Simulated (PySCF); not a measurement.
Substituent effects on chemical shifts

Parent skeleton `[CH3:1][C:2](=[O:3])[O:4][SiH3:5]`; one hydrogen on atom 5 is replaced by X. Hydrogens on one atom are averaged.

Computed data (PySCF 2.14): σ from GIAO-PBE0/pcSseg-1, geometry: PBE0-D3(BJ)/def2-SVP. No solvent, relativity neglected, averaged over atoms made equivalent by symmetry, fast rotation or ring inversion, a single conformation.

Referencing at the same level of theory: $^{13}$C and $^{29}$Si and $^{1}$H vs TMS; $^{17}$O vs H2O.

Parent (X = H): C1 22.2, C2 177.9, O3 471.2, O4 201.7, Si5 -34.2, H(C1) 2.07, H(Si5) 4.74 ppm. Effects are Δδ = δ(X) − δ(H), positive for deshielding.

**Question.** Give Δδ (ppm) for X = COOCH3, NMe2, CH2OCH3, N=CH2, vinyl, ethynyl, CCl3, cPent, NHSiH3.

**Answer.** 
```
      X                    SMILES    C1    C2    O3     O4    Si5  H(C1)  H(Si5)
 COOCH3      COC(=O)[SiH2]OC(C)=O  +0.0  +0.3  +4.0   +9.8  -12.8  +0.03   +0.09
   NMe2        CC(=O)O[SiH2]N(C)C  +0.6  -0.7  +4.7  +33.6  +15.7  -0.12   +0.18
CH2OCH3          COC[SiH2]OC(C)=O  +0.3  -0.5  +0.2   +8.9  +20.2  -0.02   +0.16
  N=CH2          C=N[SiH2]OC(C)=O  +0.3  +0.3  +2.7  +19.3  +19.4  +0.02   +0.50
  vinyl          C=C[SiH2]OC(C)=O  +0.3  -1.7  +2.8   -1.6   +9.5  +0.02   +0.43
ethynyl          C#C[SiH2]OC(C)=O  +0.1  +0.1  +2.0  +12.0  -11.9  +0.01   +0.25
   CCl3  CC(=O)O[SiH2]C(Cl)(Cl)Cl  -0.3  +2.4  -2.0  +21.0  +11.5  +0.09   +0.08
  cPent      CC(=O)O[SiH2]C1CCCC1  +0.3  -1.3  +0.4  +10.1  +29.5  -0.04   +0.10
 NHSiH3      CC(=O)O[SiH2]N[SiH3]  +0.5  -0.4  +5.2  +36.2  +10.4  -0.07   +0.30
```

**Question.** Which position responds most, and to which substituents?

**Answer.** Si5: from -12.8 ppm with COOCH3 to +29.5 ppm with cPent.

Unscaled 17O shifts of doubly bonded oxygen tend to come out too high, by tens of ppm or more. Experimental scales use liquid or dissolved standards, which lie at an offset from isolated H2O (liquid H2O: subtract about 36 ppm).

Time and hardware: 10 timed runs behind this (PBE0/pcSseg-1 NMR shielding; inputs of 11 to 24 atoms) took 11 to 83 s of wall time each (median 42 s), on one thread of various Arm Neoverse and Intel Xeon processors. The hosts were shared with other jobs.
